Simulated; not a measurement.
Species: Ts. Configuration: [Rn] 5f14 6d10 7s2 7p4 7d1 (a chosen configuration; the ground configuration is not known).

Calculated with a radial shooting solver on a logarithmic mesh with Libxc functionals: scalar-relativistic Kohn-Sham, TASK exchange with Perdew-Wang LDA correlation, spin-polarised, spherical densities, finite nucleus; open shells are filled with parallel spins first (spin-orbit coupling, left out, can overturn this in heavy ions); meta-GGA in the generalised Kohn-Sham scheme; Fermi nuclear charge, rms radius 6.13 fm (estimated from 0.836 A^(1/3) + 0.57 fm).

Energy parts (eV):
total: -1439339.83
kinetic: 1989919.37
electron-nucleus: -3911118.55
Hartree: 501896.41
exchange-correlation: -20037.07

Orbitals (lengths in bohr, moments of r in powers of bohr):
| orbital | occ. | eigenvalue (eV) | <r^2> | <r> | <1/r> |
|---|---|---|---|---|---|
| 1s up | 1 | -217544.2 | 0.0001193 | 0.008966 | 211.8 |
| 1s down | 1 | -217544.1 | 0.0001193 | 0.008966 | 211.8 |
| 2s up | 1 | -45395.40 | 0.001724 | 0.03774 | 49.94 |
| 2s down | 1 | -45395.39 | 0.001724 | 0.03774 | 49.94 |
| 2p up | 3 | -32909.24 | 0.001901 | 0.03922 | 33.37 |
| 2p down | 3 | -32909.22 | 0.001901 | 0.03922 | 33.37 |
| 3s up | 1 | -12341.26 | 0.01135 | 0.09924 | 17.52 |
| 3s down | 1 | -12341.25 | 0.01135 | 0.09924 | 17.52 |
| 3p up | 3 | -9027.253 | 0.01424 | 0.1106 | 13.09 |
| 3p down | 3 | -9027.235 | 0.01424 | 0.1106 | 13.09 |
| 3d up | 5 | -7200.528 | 0.01230 | 0.1026 | 11.66 |
| 3d down | 5 | -7200.512 | 0.01230 | 0.1026 | 11.66 |
| 4s up | 1 | -3634.222 | 0.05063 | 0.2116 | 7.617 |
| 4s down | 1 | -3634.198 | 0.05063 | 0.2116 | 7.617 |
| 4p up | 3 | -2561.699 | 0.06634 | 0.2416 | 5.991 |
| 4p down | 3 | -2561.672 | 0.06634 | 0.2416 | 5.991 |
| 4d up | 5 | -1866.247 | 0.07180 | 0.2500 | 5.325 |
| 4d down | 5 | -1866.218 | 0.07180 | 0.2500 | 5.325 |
| 4f up | 7 | -1244.775 | 0.06415 | 0.2362 | 4.944 |
| 4f down | 7 | -1244.746 | 0.06415 | 0.2362 | 4.944 |
| 5s up | 1 | -1004.707 | 0.1927 | 0.4150 | 3.620 |
| 5s down | 1 | -1004.647 | 0.1927 | 0.4150 | 3.620 |
| 5p up | 3 | -643.0897 | 0.2653 | 0.4862 | 2.889 |
| 5p down | 3 | -643.0352 | 0.2652 | 0.4862 | 2.889 |
| 5d up | 5 | -383.8438 | 0.3359 | 0.5448 | 2.477 |
| 5d down | 5 | -383.7784 | 0.3358 | 0.5447 | 2.477 |
| 6s up | 1 | -218.1731 | 0.7557 | 0.8237 | 1.698 |
| 6s down | 1 | -218.0379 | 0.7561 | 0.8239 | 1.698 |
| 5f up | 7 | -148.8777 | 0.4519 | 0.6256 | 2.068 |
| 5f down | 7 | -148.7915 | 0.4518 | 0.6256 | 2.068 |
| 6p up | 3 | -112.8727 | 1.181 | 1.028 | 1.299 |
| 6p down | 3 | -112.7936 | 1.180 | 1.028 | 1.299 |
| 6d up | 5 | -38.3623 | 2.085 | 1.353 | 0.9645 |
| 6d down | 5 | -38.0500 | 2.043 | 1.341 | 0.9718 |
| 7s up | 1 | -32.3692 | 3.953 | 1.877 | 0.6967 |
| 7s down | 1 | -31.3314 | 3.817 | 1.845 | 0.7113 |
| 7p up | 3 | -11.8717 | 7.809 | 2.637 | 0.4786 |
| 7p down | 1 | -9.5851 | 7.888 | 2.634 | 0.4861 |
| 7d up | 1 | -0.5037 | 149.7 | 11.49 | 0.1062 |

The highest occupied level is 7d up at -0.504 eV. The electron density at the nucleus is 6.568e+07 e/bohr^3 (large components only). The density falls to 0.001 e/bohr^3 at r = 4.51 bohr.

The calculation behind this took 0.51 s (wall time) on one thread (processor not recorded).
